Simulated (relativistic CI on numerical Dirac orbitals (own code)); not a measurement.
Sensitivity of the levels of Mt86+ to α and to the nuclear radius

Calculated at this level of theory: Dirac-Coulomb-Breit CI, KLI orbitals optimised for each configuration, derivatives by finite differences, unscaled Slater integrals, QED left out (own radial code, finite nucleus).

Configurations in the expansion (outside the closed core [Ne]): 3s²3p⁶3d⁵, 3s²3p⁵3d⁶, 3s²3p⁴3d⁷, 3s3p⁶3d⁶, 3p⁶3d⁷, 3s3p⁵3d⁷, 3s²3p⁶3d⁴4s, 3s²3p⁶3d³4s². Levels of other configurations are missing.

With x = (α/α₀)² − 1 an excitation energy changes as ω = ω₀ + qx; K = 2q/ω₀ is the relative enhancement. Terms are leading LS components, so labels can repeat. The field-shift factor is F = δν/δ⟨r²⟩ for the transition from the lowest level.

Lowest level 3s²3p⁶3d⁵ ²D5/2.

| Level | ω₀ (cm⁻¹) | q (cm⁻¹) | K | F (GHz/fm²) |
| --- | --- | --- | --- | --- |
| 3s²3p⁶3d⁵ ⁴P5/2 | 3362621 | 3.701e+06 | 2.2 | 796 |
| 3s²3p⁶3d⁵ ²H11/2 | 3479779 | 3.621e+06 | 2.08 | 799 |
| 3s²3p⁶3d⁵ ⁴G7/2 | 3491293 | 3.672e+06 | 2.1 | 797 |
| 3s²3p⁶3d⁵ ⁴D3/2 | 3537725 | 3.706e+06 | 2.09 | 799 |
| 3s²3p⁶3d⁵ ²G9/2 | 3581466 | 3.658e+06 | 2.04 | 801 |
| 3s²3p⁶3d⁵ ²D5/2 | 3650296 | 3.682e+06 | 2.02 | 802 |
| 3s²3p⁶3d⁵ ²G7/2 | 3701911 | 3.68e+06 | 1.99 | 803 |
| 3s²3p⁶3d⁵ ²S1/2 | 3746087 | 3.723e+06 | 1.99 | 805 |
| 3s²3p⁶3d⁵ ²D3/2 | 3990773 | 3.737e+06 | 1.87 | 826 |
| 3s²3p⁶3d⁵ ⁶S5/2 | 6846272 | 7.406e+06 | 2.16 | 1590 |
| 3s²3p⁶3d⁵ ⁴G11/2 | 6933790 | 7.333e+06 | 2.12 | 1600 |
| 3s²3p⁶3d⁵ ⁴D7/2 | 6958191 | 7.383e+06 | 2.12 | 1590 |
| 3s²3p⁶3d⁵ ⁴G9/2 | 6971090 | 7.354e+06 | 2.11 | 1590 |
| 3s²3p⁶3d⁵ ²I13/2 | 6975761 | 7.288e+06 | 2.09 | 1600 |
| 3s²3p⁶3d⁵ ⁴D1/2 | 7080951 | 7.42e+06 | 2.1 | 1600 |
| 3s²3p⁶3d⁵ ²F5/2 | 7087044 | 7.386e+06 | 2.08 | 1600 |
| 3s²3p⁶3d⁵ ⁴P3/2 | 7087667 | 7.414e+06 | 2.09 | 1600 |
| 3s²3p⁶3d⁵ ²H9/2 | 7143279 | 7.368e+06 | 2.06 | 1610 |
| 3s²3p⁶3d⁵ ²G7/2 | 7172973 | 7.356e+06 | 2.05 | 1600 |
| 3s²3p⁶3d⁵ ²D3/2 | 7211185 | 7.38e+06 | 2.05 | 1590 |
| 3s²3p⁶3d⁵ ⁴F5/2 | 7231023 | 7.411e+06 | 2.05 | 1610 |
| 3s²3p⁶3d⁵ ²G7/2 | 7299804 | 7.377e+06 | 2.02 | 1610 |
| 3s²3p⁶3d⁵ ⁴P1/2 | 7317790 | 7.412e+06 | 2.03 | 1610 |

At this charge energies of transitions that change n are usually good to better than 1 %, and those within a shell (Δn = 0) to a few per cent.
